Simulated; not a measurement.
Results at the PBE0-D4/def2-TZVP geometry: HOMO–LUMO gap (PBE/def2-TZVPP) 5.72 eV; HOMO energy (ωB97M-V/def2-TZVPP) -9.55 eV; LUMO energy (ωB97M-V/def2-TZVPP) 1.93 eV.

Each molecule was computed in one conformer, which needn't be the lowest.

**Question.** Which molecule gave them?
A. `c1ccc(Sc2ccccc2)cc1`
B. `CSS[SiH3]`
C. `C[SiH2]SB(O)O`
D. `CC(C)[S][Al]([CH3])[CH3]`

**Answer.** C. The others give `CSS[SiH3]`: 3.79, -8.93, 1.22; `CC(C)[S][Al]([CH3])[CH3]`: 4.58, -9.02, 1.23; `c1ccc(Sc2ccccc2)cc1`: 3.44, -8.03, 1.17.

Wall time of a run on species here: PBE0-D4/def2-TZVP vibrational analysis, 3 min. It ran on 2 threads (processor not recorded). Development build of the program.
